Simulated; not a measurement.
Results of a calculation; reference values are marked as such.
Species: the thorium ion Th88+. Configuration: [He] (the NIST ground configuration).

Code: a radial shooting solver on a logarithmic mesh with Libxc functionals. Model: Dirac Kohn-Sham, PBE, spin-unpolarised, spherical densities, finite nucleus; Fermi nuclear charge, rms radius 5.7848 fm.

Energy parts (hartree):
| part | energy |
|---|---|
| total | -9155.5252 |
| kinetic | 12055.9456 |
| electron-nucleus | -21279.5246 |
| Hartree | 136.6437 |
| exchange-correlation | -68.5899 |

Orbitals (lengths in bohr, moments of r in powers of bohr; <r^-3> diverges for s and p1/2; r(max) is where P^2 peaks):
orbital  occ.  eigenvalue (hartree)      <r^4>  <r^-3>    r(max)  <1/r>
1s1/2       2             -4518.632  2.146e-07       -  0.008430  118.3

The highest occupied level is 1s1/2 at -122958 eV. Summed over all electrons, <r^2> = 0.0005512 bohr^2, which gives a Langevin (diamagnetic) susceptibility term of -0.000437 x 10^-6 cm^3/mol. The electron density at the nucleus is 4.226e+06 e/bohr^3.

Time and hardware: the calculation behind this took 0.01 s of wall time on one thread (processor not recorded).
